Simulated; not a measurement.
Reactions of CH5AlClGa (`[CH3][Al]([Cl])[GaH2]`).

Isolated molecules relaxed with PBE0-D4/def2-TZVP; ΔE leaves out vibrations. CCSD(T)/CBS adds triple-zeta CCSD(T) − MP2 to the extrapolated MP2 energy (def2 sets, frozen cores). This one scheme is used for every species. DFT in def2-TZVPP. B3LYP here is the variant with VWN-RPA as its local correlation; programs differ in this. Elements past krypton have def2 core potentials. For Ga, I outer-core shells are correlated without core-valence functions, which leaves a few kJ/mol of doubt a bond. Scalar relativity is left out up to krypton. One conformer a species, not always the lowest.

```
                                                                                     reaction  B3LYP-D4 (eV)  MP2/CBS(def2) (eV)
                          `[CH3][Al]([Cl])[GaH2]` + `CCN` → `CC[NH][GaH2]` + `[CH3][AlH][Cl]`          -0.33               -0.47
          `[CH3][Al]([Cl])[GaH2]` + `CB(Cl)O[SiH3]` → `[SiH3][O][Al]([Cl])[GaH2]` + `CB(C)Cl`          -0.33               -0.36
                    `[CH3][Al]([Cl])[GaH2]` + `COCI` → `CO[CH2][GaH2]` + `[CH3][Al]([Cl])[I]`          -1.25               -1.50
                             `[CH3][Al]([Cl])[GaH2]` + H₂S → `[CH3][Al]([SH])[Cl]` + `[GaH3]`          -0.93               -1.04
                            `[CH3][Al]([Cl])[GaH2]` + NH₃ → `[CH3][Al]([NH2])[Cl]` + `[GaH3]`          -0.73               -0.78
                            `[CH3][Al]([Cl])[GaH2]` + CH₃OH → `C[O][GaH2]` + `[CH3][AlH][Cl]`          -0.45               -0.52
              `[CH3][Al]([Cl])[GaH2]` + `C[SiH](C)C` → `C[Si](C)(C)[GaH2]` + `[CH3][AlH][Cl]`           0.21                0.19
`[CH3][Al]([Cl])[GaH2]` + `C[SiH](O)[SiH3]` → `[CH3][Al]([CH3])[Cl]` + `O[SiH]([SiH3])[GaH2]`           0.10                0.10
                             `[CH3][Al]([Cl])[GaH2]` + `BO` → `B[O][GaH2]` + `[CH3][AlH][Cl]`          -0.39               -0.43
                         `[CH3][Al]([Cl])[GaH2]` + CH₃NH₂ → `C[NH][Al]([CH3])[Cl]` + `[GaH3]`          -0.73               -0.79
```

Q: Give the CCSD(T)/CBS values in the same order. (An estimate is asked.)

A: Computed: -0.38, -0.34, -1.38, -0.94, -0.71, -0.44, 0.22, 0.12, -0.36, -0.70 eV.

Largest T1 diagnostic: 0.016, for `B[O][GaH2]`.

Wall times of runs on species here (3 to 16 atoms): PBE0-D4/def2-TZVPP single point (26 runs), 0.25 to 6 s each on 2 to 4 threads, plus one NVIDIA H100 GPU for one of the runs; B3LYP-D4/def2-TZVPP single point (26 runs), 0.25 to 9.5 s each on 2 to 4 threads, plus one NVIDIA H100 GPU for one of the runs; CCSD(T)/def2-TZVPP single point (26 runs), 0.3 s to 3.9 min each on 2 to 4 threads, plus one NVIDIA H100 GPU for 2 of the runs; PBE0-D4/def2-TZVP vibrational analysis (25 runs), 2.9 s to 5.7 min each on 2 to 4 threads, plus one NVIDIA H100 GPU for one of the runs. They ran on various AMD EPYC, Arm Neoverse and Intel Xeon processors (where recorded). Some hosts and some GPUs were shared, so the times are rough. The program was a development build.
